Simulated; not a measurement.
Nudged elastic band run: Cl4GeH

input.yaml

```yaml
crystal:
  periodic: [false, false, false]
  atoms:
    - { symbol: Ge, position_ang: [0.003313, 0.0, -0.175815] }
    - { symbol: Cl, position_ang: [0.019455, 0.0, 1.949097] }
    - { symbol: Cl, position_ang: [2.003798, 0.0, -0.893588] }
    - { symbol: Cl, position_ang: [-1.001825, 1.737833, -0.875468] }
    - { symbol: Cl, position_ang: [-1.001825, -1.737833, -0.875468] }
    - { symbol: H, position_ang: [-0.020615, 0.0, 5.263342] }
magnetization:
  spin_polarized: true
  initial_magnetization: 1
basis:
  gaussian: { orbitals: def2-SVP }
hamiltonian:
  xc: pbe0
  dispersion: d4
neb:
  order_check: false
  images: 6
  f_tol: 0.03
  max_iterations: 60
  climbing: false
  final_atoms:
    - { symbol: Ge, position_ang: [-0.10074677, -8.9e-07, -0.03657973] }
    - { symbol: Cl, position_ang: [0.8288426, 1.359e-05, 3.21724095] }
    - { symbol: Cl, position_ang: [1.90701425, -1.94e-06, -0.84865857] }
    - { symbol: Cl, position_ang: [-1.12462618, 1.75790764, -0.79494884] }
    - { symbol: Cl, position_ang: [-1.12462632, -1.75791136, -0.79494578] }
    - { symbol: H, position_ang: [-0.38355658, -7.03e-06, 3.64999197] }
  initial_path:
    images:
      - { positions_ang: [[0.003313, 0.0, -0.175815], [0.019455, 0.0, 1.949097], [2.003798, 0.0, -0.893588], [-1.001825, 1.737833, -0.875468], [-1.001825, -1.737833, -0.875468], [-0.020615, 0.0, 5.263342]] }
      - { positions_ang: [[0.00234965, 0.0, -0.12558213], [0.01393643, 0.0, 2.09792644], [2.02939336, 0.0, -0.84955383], [-1.01436592, 1.75888071, -0.83653881], [-1.01436592, -1.75888071, -0.83653881], [-0.01464661, 0.0, 4.94238715]] }
      - { positions_ang: [[0.0013863, 0.0, -0.07534927], [0.00841786, 0.0, 2.24675587], [2.05498873, 0.0, -0.80551966], [-1.02690684, 1.77992843, -0.79760962], [-1.02690684, -1.77992843, -0.79760962], [-0.00867821, 0.0, 4.6214323]] }
      - { positions_ang: [[0.00042294, 0.0, -0.0251164], [0.00289929, 0.0, 2.39558531], [2.08058409, 0.0, -0.7614855], [-1.03944776, 1.80097614, -0.75868043], [-1.03944776, -1.80097614, -0.75868043], [-0.00270982, 0.0, 4.30047745]] }
      - { positions_ang: [[-0.01444274, -1.3e-07, -0.00522565], [0.11852609, 1.94e-06, 2.57674873], [2.06675784, -2.8e-07, -0.75506701], [-1.05699078, 1.80384395, -0.74717769], [-1.0569908, -1.80384448, -0.74717725], [-0.05455861, -1.0e-06, 4.06999887]] }
      - { positions_ang: [[-0.04321075, -3.8e-07, -0.01567701], [0.35529826, 5.83e-06, 2.79024614], [2.01350998, -8.3e-07, -0.78626419], [-1.07953591, 1.78853184, -0.76310141], [-1.07953597, -1.78853344, -0.76310009], [-0.1642246, -3.01e-06, 3.92999657]] }
      - { positions_ang: [[-0.07197876, -6.4e-07, -0.02612837], [0.59207043, 9.71e-06, 3.00374354], [1.96026211, -1.39e-06, -0.81746138], [-1.10208105, 1.77321974, -0.77902513], [-1.10208115, -1.7732224, -0.77902293], [-0.27389059, -5.02e-06, 3.78999427]] }
      - { positions_ang: [[-0.10074677, -8.9e-07, -0.03657973], [0.8288426, 1.359e-05, 3.21724095], [1.90701425, -1.94e-06, -0.84865857], [-1.12462618, 1.75790764, -0.79494884], [-1.12462632, -1.75791136, -0.79494578], [-0.38355658, -7.03e-06, 3.64999197]] }
```

Launched with:

```bash
$ dft run input.yaml --threads 4 --pin off --max-ram 5120MiB --backend cpu --events-out ev --progress --plain --runs-dir out
```

Output, in part (warnings, iteration lines, the closing report on the highest movable image, with atoms numbered from 0):

```
NEB end point (image 0): max|allowed force component| = 2.324e-2 eV/Å (the criterion of neb.relax_end_points is 1.000e-2)
NEB end point (image 7): max|allowed force component| = 1.338e-2 eV/Å (the criterion of neb.relax_end_points is 1.000e-2)
NEB iter   1: max|band force component| = 3.802e0 eV/Å  barrier→ = 0.6650 eV  barrier← = 1.3112 eV  Δτ_max = 0.2000 Å  (240 SCF iters)
NEB iter   2: max|band force component| = 1.562e0 eV/Å  barrier→ = 0.3041 eV  barrier← = 0.9503 eV  Δτ_max = 0.1973 Å  (190 SCF iters)
NEB iter   3: max|band force component| = 1.357e0 eV/Å  barrier→ = 0.3587 eV  barrier← = 1.0048 eV  Δτ_max = 0.2000 Å  (186 SCF iters)
NEB iter   4: max|band force component| = 5.991e-1 eV/Å  barrier→ = 0.3778 eV  barrier← = 1.0240 eV  Δτ_max = 0.0893 Å  (180 SCF iters)
NEB iter   5: max|band force component| = 3.130e-1 eV/Å  barrier→ = 0.3152 eV  barrier← = 0.9614 eV  Δτ_max = 0.0288 Å  (175 SCF iters)
NEB iter   6: max|band force component| = 1.636e-1 eV/Å  barrier→ = 0.3077 eV  barrier← = 0.9539 eV  Δτ_max = 0.0192 Å  (168 SCF iters)
NEB iter   7: max|band force component| = 2.749e-2 eV/Å  barrier→ = 0.3032 eV  barrier← = 0.9493 eV  Δτ_max = 0.0000 Å  (345 SCF iters)
Total energy: -106580.80705167 eV, -3916.7724160830 hartree
Atom 0 at     0.009597    -0.000000     0.041982 Å, force     0.000476    -0.000000     0.005260 eV/Å
Atom 1 at     0.018360    -0.000002     2.386295 Å, force    -0.029097    -0.000000     0.819439 eV/Å
Atom 2 at     2.016923     0.000000    -0.709128 Å, force     0.024492    -0.000000    -0.011308 eV/Å
Atom 3 at    -1.006993     1.745284    -0.673127 Å, force    -0.012358     0.021214    -0.015453 eV/Å
Atom 4 at    -1.006993    -1.745284    -0.673129 Å, force    -0.012358    -0.021214    -0.015453 eV/Å
Atom 5 at    -0.028594     0.000002     4.019207 Å, force     0.028844     0.000000    -0.782484 eV/Å
Dipole moment:    -0.002295    -0.000000     0.275888 e Å
```

It converged. No image climbed, so the highest image needn't sit at the top of the path.

Final band (atoms are numbered from 1 in the order of the input):

```
image  path coordinate (Å)  energy (kcal/mol)  Ge1–Cl2 (Å)  Cl2–H6 (Å)
    0                 0.00                0.0         2.12        3.31
    1                 0.47                0.2         2.12        2.80
    2                 0.94                2.0         2.13        2.28
    3                 1.41                7.0         2.34        1.63
    4                 1.88              -10.7         2.87        1.30
    5                 2.36              -13.2         3.21        1.29
    6                 2.83              -14.5         3.42        1.29
    7                 3.30              -14.9         3.38        1.29
```

Time of the run: 110 s on 4 threads of Intel(R) Xeon(R) Platinum 8223CL CPU @ 3.00GHz (Skylake/Cascade Lake), on a shared host, peak memory 0.47 GiB.
